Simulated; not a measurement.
A geometry relaxed with CAM-B3LYP-D3(BJ)/def2-TZVPD, charge -1, multiplicity 1:

```xyz
9

C     -0.8689     0.1557    -0.3433
H     -0.6874    -0.3316     1.4995
H      1.6946     1.2264    -0.5398
H     -1.2773    -0.5309    -1.0963
Si     1.0302    -0.0578    -0.0862
O      1.1997    -0.4598     1.4219
H     -1.1450     1.1706    -0.6580
H      1.5173    -1.0471    -1.1255
O     -1.4631    -0.1256     0.9278
```

Q: Write the SMILES of this molecule.

A: `[O-][SiH2]CO`
